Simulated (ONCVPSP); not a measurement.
## LDA (Perdew-Wang 92) ONCV dataset for cadmium (Cd), scalar-relativistic all-electron reference.

| Property | Result |
| --- | --- |
| Element | cadmium |
| Generator | ONCVPSP 4.0.1 |
| Type | optimised norm-conserving Vanderbilt (ONCV) |
| Functional | LDA (Perdew-Wang 92) |
| Relativity | scalar-relativistic |
| Frozen core | [Ar] 3d10 4s2 |
| Valence charge | 18 |
| Reference configuration | 4p6 4d10 (charge +2) |
| Partial waves | s scattering state at 0.14 Ha: rc 1.15 bohr, ncon 5, nbas 8, qcut 6.9 1/bohr, 3 projectors, debl 2.1 Ha; 4p: rc 1.30 bohr, ncon 4, nbas 7, qcut 10 1/bohr, 1 projector; 4d: rc 1.35 bohr, ncon 3, nbas 7, qcut 11.7 1/bohr, 2 projectors, debl 0.3 Ha |
| Local potential | polynomial inside 1.00 bohr (lpopt 5, dvloc0 2 Ha) |
| Core correction | Teter function, fcfact 2.75, rcfact 1.05 |

All-electron outer shells of the reference configuration (LDA (PZ), scalar-relativistic, ld1.x):

| shell | level (eV) | outermost node (bohr) | outermost maximum (bohr) |
| --- | --- | --- | --- |
| 4p | -86.02 | 0.43 | 0.84 |
| 4d | -30.71 | 0.42 | 0.98 |

Is a potential produced?

No. ONCVPSP 4.0.1 stopped with "optimize: ERROR ps0norm > uunorm, code will stop": the continuity conditions at rc already need more norm inside rc than the all-electron wave has, so norm conservation cannot be met. It happened in the s channel.

Timing: the ONCVPSP run behind this lasted 0.34 s of wall time on one thread (processor not recorded).
